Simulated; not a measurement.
The numbers below are computed, except where a source is named.
Nd4+, configuration [Xe] 4f2 (the NIST ground configuration). Code: a radial shooting solver on a logarithmic mesh with Libxc functionals. Model: scalar-relativistic Kohn-Sham, BLYP, spin-polarised, spherical densities, point nucleus; open shells are filled with parallel spins first (spin-orbit coupling, left out, can overturn this in heavy ions).

Unscreened Slater integrals over Kohn-Sham orbitals (hartree). They are taken over the spin-up orbitals.

integral      value
F0(4f,4f)    1.0268
F2(4f,4f)   0.49225
F4(4f,4f)   0.30963
F6(4f,4f)   0.22297
F0(4f,5p)   0.67807
F2(4f,5p)   0.24556
G2(4f,5p)   0.12590
G4(4f,5p)  0.099025
F0(4f,5s)   0.74520
G3(4f,5s)   0.14445
F0(4f,4d)    1.1381
F2(4f,4d)   0.54887
F4(4f,4d)   0.35105
G1(4f,4d)   0.64849
G3(4f,4d)   0.40724
G5(4f,4d)   0.28797
F0(5p,5p)   0.57026
F2(5p,5p)   0.30949
F0(5p,5s)   0.60306
G1(5p,5s)   0.40748
F0(5p,4d)   0.70774
F2(5p,4d)   0.20953
G1(5p,4d)  0.059711
G3(5p,4d)  0.058610
F0(5s,5s)   0.64438
F0(5s,4d)   0.78440
G2(5s,4d)  0.087149
F0(4d,4d)    1.2907
F2(4d,4d)   0.65758
F4(4d,4d)   0.44033

Derived for the open shells (J is the average intra-shell exchange parameter used in DFT+U). 4f: F4/F2 = 0.629, F6/F2 = 0.453, J = (286 F2 + 195 F4 + 250 F6)/6435 = 0.03992 hartree.

Timing: the calculation behind this took 0.27 s on one thread (processor not recorded).
